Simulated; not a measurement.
`[SiH3][GeH2][SH]` + `N=C([SiH3])[SiH2]N` → `N[SiH2][GeH2][SH]` + `N=C([SiH3])[SiH3]`  (redistribution)

Calculated with an electronic-structure code (gas phase, PBE0-D4/def2-TZVP geometries, no zero-point term in ΔE). CBS: MP2 limit from def2 TZ/QZ plus the TZ coupled-cluster correction, frozen cores. Functionals use def2-TZVPP. B3LYP here is the variant with VWN-RPA as its local correlation; programs differ in this. For Ge outer-core shells are correlated without core-valence functions, which leaves a few kJ/mol of doubt a bond. Scalar relativity is left out up to krypton. Each species was taken in one conformer, which may not be the lowest.

`[SiH3][GeH2][SH]`:

Z-matrix (Å, degrees):
```
Si
Ge 1 2.379
H 1 1.487 2 109.2
H 1 1.485 2 109.7 3 119.8
H 1 1.485 2 109.7 3 -119.8
S 2 2.232 1 106.0 3 -179.5
H 2 1.541 1 111.9 3 -60.4
H 2 1.541 1 111.9 3 61.4
H 6 1.343 2 95.1 1 -179.7
```

`N=C([SiH3])[SiH2]N`:

```xyz
13

N    -0.104   -0.958   -1.371
C    -0.016    0.036   -0.570
Si    0.080    1.832   -1.184
Si    0.011   -0.391    1.286
N    -0.074   -2.058    1.668
H    -0.114   -0.661   -2.353
H     1.347    2.470   -0.739
H    -1.055    2.630   -0.649
H     0.022    1.800   -2.672
H     1.275    0.169    1.834
H    -1.150    0.308    1.900
H    -0.931   -2.542    1.446
H     0.711   -2.635    1.405
```

`N[SiH2][GeH2][SH]`:

```xyz
11

N    -0.610   -1.474    1.488
Si    0.481   -0.728    0.387
Ge   -0.605    1.018   -0.817
S     0.896    1.955   -2.188
H    -0.252   -1.940    2.307
H    -1.447   -1.923    1.156
H     1.108   -1.626   -0.628
H     1.577   -0.130    1.196
H    -1.224    2.099    0.090
H    -1.695    0.511   -1.779
H     1.771    2.239   -1.211
```

`N=C([SiH3])[SiH3]`:

```xyz
11

N     0.194    1.814    0.082
C     0.039    0.545    0.051
Si    0.845   -0.554   -1.272
Si   -1.053   -0.199    1.413
H     0.794    2.145   -0.681
H     1.625    0.338   -2.173
H    -0.196   -1.282   -2.045
H     1.742   -1.555   -0.637
H    -0.253   -1.194    2.178
H    -1.554    0.870    2.307
H    -2.185   -0.927    0.776
```

(1) Is it downhill or uphill in electronic energy at CCSD(T)/CBS, and by how much? (Best estimate.)

(2) What do these levels give: PBE-D4, r2SCAN-D4, PBE0-D4, B2PLYP, PBE, B3LYP, HF/def2-TZVPP, MP2/def2-TZVPP, SCS-MP2/def2-TZVPP, CCSD(T)/def2-TZVPP, HF/CBS(def2), MP2/CBS(def2)? (An estimate is asked.)

Largest T1 diagnostic among the species: 0.013.

Results:

(1) The program gave: Uphill: ΔE = +2.8 kcal/mol.

(2) The program gave: PBE-D4 2.8, r2SCAN-D4 3.2, PBE0-D4 3.0, B2PLYP 2.8, PBE 2.7, B3LYP 2.6, HF/def2-TZVPP 3.0, MP2/def2-TZVPP 3.0, SCS-MP2/def2-TZVPP 2.9, CCSD(T)/def2-TZVPP 3.1, HF/CBS(def2) 2.9, MP2/CBS(def2) 2.7 kcal/mol.

Wall-clock times of runs on species here (9 to 13 atoms): PBE-D4/def2-TZVPP single point (4 runs), 1.5 to 4.2 s each; PBE0-D4/def2-TZVPP single point (4 runs), 2.1 to 4.6 s each; r2SCAN-D4/def2-TZVPP single point (4 runs), 2.6 to 7.5 s each; PBE0-D4/def2-TZVP relaxation (4 runs), 21 to 51 s each; PBE0-D4/def2-TZVP vibrational analysis (3 runs), 90 s to 3.5 min each; CCSD(T)/def2-TZVPP single point (4 runs), 46 s to 9.1 min each. They ran on 2 to 4 threads of various Arm Neoverse and Intel Xeon processors. The hosts were shared with other jobs. The program was a development build.
